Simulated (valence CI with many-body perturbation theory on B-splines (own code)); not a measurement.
Ds⁹⁶⁺: what the settings do

Calculated by relativistic CI+MBPT: four valence electrons over a frozen Dirac-Fock core [Ne], a basis of 6 s, 6 p, 5 d, 3 f, 1 g functions for each j, with the one-electron correlation potential Σ1, the two-electron term Σ2, the three-electron term Σ3, Breit, model QED; selected CI, second order for the rest, scaled by the run's own slope (own B-spline code, finite nucleus).

The last digits are not significant, and no measured levels were compared; by estimate large intervals hold to a few tenths of a per cent, small ones and those within an open d or f shell to about a per cent.

The reference run has the lowest level (3s^2 3p1/2^2) J=0 and an ionisation energy of 18378.8 eV. Its largest variational space holds 9999 state functions.

Levels are named by their leading jj configuration (3d3/2^4 stands for four electrons in 3d with j = 3/2), which in mixed levels can hold well under half, so a name can repeat and another be missing.

Changed runs:
A. factor on the speed of light 1 → 10; QED terms on → off
B. box radius (bohr) 0.86895 → 2.57
C. size limit of the variational space 10000 → 1500
D. correlating orbitals by l 3 3 3 2 1 → 2 2 1 1 0; natural orbitals for correlation on → off (bad on purpose)

Excitation energies of the reference run in Ry, and shifts in cm⁻¹:

| Level | Reference | A | B | C | D |
| --- | --- | --- | --- | --- | --- |
| (3s^2 3p1/2 3p3/2) J=1 | 197.63 | -21618108 | -1.5 | -16 | -4094 |
| (3s^2 3p1/2 3p3/2) J=2 | 198.57 | -21657431 | -1.5 | -35 | -3768 |
| (3s 3p1/2^2 3p3/2) J=2 | 221.56 | -22873859 | -2.7 | -30 | -4400 |
| (3s 3p1/2^2 3p3/2) J=1 | 224.06 |  | -2.6 | -28 | -3728 |
| (3s^2 3p1/2 3d3/2) J=2 | 224.42 |  | -2.2 | -30 | -4170 |
| (3s^2 3p1/2 3d3/2) J=1 | 231.24 |  | -2.3 | -36 | -2601 |
| (3s 3p1/2^2 3d3/2) J=1 | 249.02 |  | -3.4 | -16 | -4203 |
| (3s 3p1/2^2 3d3/2) J=2 | 250.03 |  | -3.3 | -35 | -3990 |
| (3s^2 3p1/2 3d5/2) J=2 | 263.84 |  | -2.3 | -34 | -4711 |
| (3s^2 3p1/2 3d5/2) J=3 | 264.20 |  | -2.3 | -19 | -4063 |
| (3s 3p1/2^2 3d5/2) J=3 | 287.87 |  | -3.5 | -20 | -4822 |
| (3s 3p1/2^2 3d5/2) J=2 | 289.77 |  | -3.5 | -42 | -3910 |
| Ionisation energy (eV) | 18378.8 | -3314.8 | -0.0004 | 0 | -1.3 |

A blank means that the level has no clear partner in that run.

Timing: 5 timed runs behind this needed 7.9 to 14 s of wall time each (median 12 s), on one thread of Arm Neoverse V1. The hosts were shared with other jobs.
